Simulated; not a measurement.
Task: Coulomb parameter of the 4f shell of the dysprosium ion Dy+ in the model configuration [Xe] 4f9 5d1 6s1, as a second difference U = [E(n + 1) + E(n - 1) - 2 E(n)] / (1)^2 with all orbitals relaxed. "Bare": the charge of the atom changes with n. "Screened": the 5d shell takes up the change at fixed total charge, which measures U(4f,4f) + U(5d,5d) - 2 U(4f,5d). Calculated with a radial shooting solver on a logarithmic mesh with Libxc functionals: scalar-relativistic Kohn-Sham, r2SCAN, spin-unpolarised, spherical densities, finite nucleus; meta-GGA in the generalised Kohn-Sham scheme; Fermi nuclear charge, rms radius 5.2218 fm. Estimate both.

Result: U(bare) = 15.631 eV, U(screened by 5d) = 5.149 eV, against the Slater integral F0(4f,4f) = 31.274 eV with frozen orbitals.

Timing: 5 timed runs behind this needed 0.24 to 0.31 s of wall time each (median 0.29 s), on one thread (processor not recorded).
